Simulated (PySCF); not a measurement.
**Correlation energy of Sc (scandium, neutral)**

[Ar] 4s2 5s1, 2S determinant (an excited configuration). All numbers are calculated (PySCF 2.14, the spin-free X2C one-electron Hamiltonian (Gaussian nucleus), in x2c-TZVPPall with one added diffuse shell each of s, p, d, f type (7s6p5d3f1g, 80 functions)). Frozen: [Ne]; 11 electrons correlated.

```json
{"level": "CCSD", "correlation energy (mhartree)": "-263.37"}
{"level": "(T)", "correlation energy (mhartree)": "-15.67"}
{"level": "CCSD(T)", "correlation energy (mhartree)": "-279.04"}
```

Diagnostics: T1 = 0.024, D1 = 0.1052, largest double amplitude 0.115.

The outer electron is Rydberg-like, and this basis confines it to a smaller radius and binds it less than a complete one would.

Cost of the coupled-cluster step: about 60 core-seconds, for 11 correlated electrons.

This basis was not built for core-valence correlation, so the inner-shell part is incomplete.
